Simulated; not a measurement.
Reactions of CH₆BFOSi (`B[SiH2]C(O)F`).

Program: an electronic-structure code. Geometries: PBE0-D4/def2-TZVP. ΔE: electronic, gas phase. CBS: MP2 limit from def2 TZ/QZ plus the TZ coupled-cluster correction, frozen cores. This one scheme is used for every species. DFT in def2-TZVPP. B3LYP here is the variant with VWN-RPA as its local correlation; programs differ in this. For Br, Ge outer-core shells are correlated without core-valence functions, which leaves a few kJ/mol of doubt a bond. Scalar relativity is left out up to krypton. One conformer a species, not always the lowest.

```csv
reaction,B3LYP-D4 (kcal/mol),ωB97X-V (kcal/mol),PBE-D4 (kcal/mol),PBE0-D4 (kcal/mol)
`B[SiH2]C(O)F` → `B[SiH](F)OC`,-71.5,-70.2,-65.2,-68.1
`B[SiH2]C(O)F` + `C[SiH](F)[SiH2]N` → `B[SiH2][SiH](C)F` + `N[SiH2]C(O)F`,-7.2,-6.6,-9.2,-8.1
`B[SiH2]C(O)F` + HBr → `OC(F)[SiH2]Br` + BH₃,-25.4,-25.4,-22.8,-24.3
`B[SiH2]C(O)F` + `BCS` → `BCB` + `OC(F)[SiH2]S`,-39.0,-38.4,-39.8,-39.8
`B[SiH2]C(O)F` → `[CH]F` + `B[SiH2]O`,59.9,61.9,66.4,66.7
`B[SiH2]C(O)F` + HCl → `B[SiH2]C(F)Cl` + H₂O,1.4,2.1,0.6,1.0
`B[SiH2]C(O)F` → `FCOB[SiH3]`,-38.9,-38.1,-38.1,-38.3
`B[SiH2]C(O)F` → `OC([SiH3])BF`,-54.9,-53.4,-54.0,-54.6
`B[SiH2]C(O)F` + `C[NH][GeH3]` → `B[N](C)[GeH3]` + `OC(F)[SiH3]`,-42.8,-41.4,-41.5,-41.2
`B[SiH2]C(O)F` → `BC[SiH](O)F`,-106.9,-105.7,-101.7,-105.3
```

Task: Give the CCSD(T)/CBS values in the same order. (An estimate is asked.)

Result: Computed: -73.6, -7.0, -26.3, -39.3, 58.5, -0.2, -38.4, -55.7, -42.6, -111.1 kcal/mol.

Largest T1 diagnostic: 0.018, for `[CH]F`.

Wall-clock times of runs on species here (2 to 13 atoms): PBE-D4/def2-TZVPP single point (22 runs), 0.25 to 3.6 s each on 2 to 4 threads; CCSD(T)/def2-TZVPP single point (22 runs), 0.25 s to 4.4 min each on 2 to 4 threads, plus one NVIDIA H100 GPU for one of the runs. They ran on various AMD EPYC and Arm Neoverse processors (where recorded). Some hosts and some GPUs were shared, so the times are rough. The program was a development build.
